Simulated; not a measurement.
All-electron atom: the meitnerium ion Mt29+ in [Xe] 4f14 5d(3/2: 4, 5/2: 5) 5f(5/2: 2, 7/2: 0) 6s1 (not the ground configuration).

Method: Dirac Kohn-Sham, PBE, spin-unpolarised, spherical densities, finite nucleus; Fermi nuclear charge, rms radius 6.02 fm (estimated from 0.836 A^(1/3) + 0.57 fm); computed with a radial shooting solver on a logarithmic mesh with Libxc functionals.

Energy parts (Ry):
part                        energy
total                  -87210.0429
kinetic                121095.0635
electron-nucleus      -233462.1687
Hartree                 26417.2263
exchange-correlation    -1260.1641

Orbitals (lengths in bohr, moments of r in powers of bohr; <r^-3> diverges for s and p1/2; r(90%) holds 90 % of the orbital's charge):
orbital  occ.  eigenvalue (Ry)       <r^4>  <r^-3>      <r>  r(90%)  small-component weight
1s1/2       2        -13126.90   7.436e-08       -  0.01035  0.0196                1.92e-01
2s1/2       2        -2679.459   9.093e-06       -  0.04245  0.0684                4.70e-02
2p1/2       2        -2609.335   4.809e-06       -  0.03319  0.0579                4.76e-02
2p3/2       4        -1926.128  0.00001328   66680  0.04605  0.0751                3.67e-02
3s1/2       2        -755.9511   0.0003255       -   0.1120   0.167                1.65e-02
3p1/2       2        -721.8493   0.0002640       -   0.1038   0.159                1.66e-02
3p3/2       4        -557.5580   0.0005483   17910   0.1266   0.190                1.33e-02
3d3/2       4        -503.9880   0.0003317    3237   0.1081   0.168                1.32e-02
3d5/2       6        -474.9371   0.0004006    2207   0.1144   0.176                1.25e-02
4s1/2       2        -253.8706    0.006082       -   0.2400   0.344                6.42e-03
4p1/2       2        -237.3481    0.005881       -   0.2355   0.342                6.34e-03
4p3/2       4        -190.6609     0.01099    5235   0.2771   0.399                5.10e-03
4d3/2       4        -164.8576     0.01044   923.7   0.2685   0.396                4.88e-03
4d5/2       6        -157.0510     0.01215   608.3   0.2797   0.411                4.61e-03
4f5/2       6        -123.2997    0.009928   165.0   0.2584   0.393                4.27e-03
4f7/2       8        -121.0050     0.01064   150.3   0.2636   0.400                4.16e-03
5s1/2       2        -104.6868     0.08154       -   0.4673   0.655                2.51e-03
5p1/2       2        -97.27357     0.08772       -   0.4737   0.668                2.42e-03
5p3/2       4        -83.05029      0.1500    1633   0.5437   0.763                1.99e-03
5d3/2       4        -71.87642      0.1787   272.5   0.5631   0.800                1.81e-03
5d5/2       5        -69.59985      0.2020   179.7   0.5813   0.825                1.73e-03
5f5/2       2        -55.92887      0.2683   43.08   0.6152   0.891                1.45e-03
5f7/2       0        -55.33558      0.2816   39.35   0.6232   0.902                1.42e-03
6s1/2       1        -55.28277      0.7455       -   0.8220    1.13                1.14e-03

The highest occupied level is 6s1/2 at -752.16 eV. The configuration is held as typed, so some empty levels lie below it. The density falls to 0.001 e/bohr^3 at r = 1.57 bohr. Summed over all electrons, <r^2> = 10.13 bohr^2, which gives a Langevin (diamagnetic) susceptibility term of -8.02 x 10^-6 cm^3/mol.

Timing: the calculation behind this took 0.23 s of wall time on one thread (processor not recorded).
